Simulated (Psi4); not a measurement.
Input for Psi4:
```
memory 2 GB

molecule mol {
0 2
C     1.136327   -0.224599   -0.249004
N     0.010674    0.383159   -0.097888
C    -1.143086   -0.018036    0.310992
H     1.225606   -1.300135   -0.368214
H     2.914682    0.975444   -0.427633
H    -1.998418    0.596918    0.089907
H    -1.286853   -0.898503    0.929916
}

set {
  basis def2-sv(p)
  reference uks
}

energy('r2scan')
print_variables()
```

Question: What does this run give for the dipole moment, nuclear repulsion energy, <S^2>?

Answer: 
| Item | Result |
|---|---|
| dipole moment | 2.73 D |
| nuclear repulsion energy | 64.4957 Eh |
| <S^2> | 0.783 |

In this geometry of the CH2NCH2 radical, one C–H bond (first C, second H) is stretched to twice its length, so the values aren't those of the relaxed radical. They belong to the state on which the SCF converged, which isn't shown to be the lowest: with a bond this long, a solution with its two electrons more fully unpaired may lie lower.
